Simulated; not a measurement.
The curium ion Cm33+, configuration [Kr] 4d10 4f14 5s2 5p1. Method: scalar-relativistic Kohn-Sham, PBE, spin-polarised, spherical densities, finite nucleus; open shells are filled with parallel spins first (spin-orbit coupling, left out, can overturn this in heavy ions); Fermi nuclear charge, rms radius 5.8153 fm; computed with a radial shooting solver on a logarithmic mesh with Libxc functionals.

Unscreened Slater integrals over Kohn-Sham orbitals (eV). They are taken over the spin-up orbitals.

integral    value
F0(5p,5p)  39.640
F2(5p,5p)  21.293
F0(5p,5s)  41.171
G1(5p,5s)  27.303
F0(5p,4f)  48.274
F2(5p,4f)  16.187
G2(5p,4f)  4.8870
G4(5p,4f)  4.6322
F0(5p,4d)  47.965
F2(5p,4d)  16.668
G1(5p,4d)  4.7245
G3(5p,4d)  4.8494
F0(5s,5s)  43.010
F0(5s,4f)  51.463
G3(5s,4f)  5.9987
F0(5s,4d)  51.104
G2(5s,4d)  6.2506
F0(4f,4f)  78.068
F2(4f,4f)  40.880
F4(4f,4f)  26.552
F6(4f,4f)  19.384
F0(4f,4d)  75.568
F2(4f,4d)  37.702
F4(4f,4d)  24.478
G1(4f,4d)  40.378
G3(4f,4d)  27.232
G5(4f,4d)  19.818
F0(4d,4d)  74.391
F2(4d,4d)  37.967
F4(4d,4d)  25.705

Derived for the open shells (J is the average intra-shell exchange parameter used in DFT+U). 5p: J = F2/5 = 4.259 eV.

Timing: the run behind this took 0.23 s of wall time on one thread (processor not recorded).
